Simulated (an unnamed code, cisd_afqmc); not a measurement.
Species: CH$_{3}$Mg, charge 1, singlet. The Mg–C bond pairs the electrons of Mg+ and CH3, so the singlet is the ground state. CH3Mg+ (SMILES [Mg+][CH3]).
B3LYP-D3(BJ)/def2-TZVP minimum from the unnamed code:
```
C
H 1 1.0877
H 1 1.0877 2 112.34
H 1 1.0877 2 112.34 3 127.82
Mg 1 2.0819 2 106.42 3 -116.09
```
Charge +1, spin multiplicity 1.

Total energies in def2-SVP, 8 correlated electrons, 6 frozen orbitals. Radicals and triplets start from unrestricted determinants; spin-orbit coupling is neglected. Cores are frozen in correlated methods. No relativity. AFQMC is phaseless with a CISD trial state; ± is one standard error, without the phaseless bias. Outlying blocks are dropped, and bars are widened where a walk drifts. Over all cases where full CI ran beside it in this data, AFQMC minus full CI had a median of +0.1 mEh and passed +0.4 mEh in a tenth of the cases. The restricted determinant of CH3Mg+ ([CH3][Mg+], singlet) is unstable towards broken spin symmetry in at least one set run. The energies here start from the lowest restricted singlet solution found.

```
method         program         energy (Eh)  minus CCSDTQ (mEh)
----------  ----------  ------------------  ------------------
HF             unnamed          -238.84987              196.45
MP2            unnamed          -239.01989               26.44
CCSD           unnamed          -239.03965                6.67
CCSD(T)        unnamed          -239.04551                0.81
CCSDT(Q)       unnamed          -239.04636               -0.03
CCSDTQ         unnamed          -239.04632                0.00
AFQMC/CISD  cisd_afqmc  -239.0464 ± 0.0003          -0.1 ± 0.3
```

Rough core times of the unnamed code's runs on a shared machine: CCSD(T) under 20 s, CCSDT(Q) under 20 s, CCSDTQ 3 min.
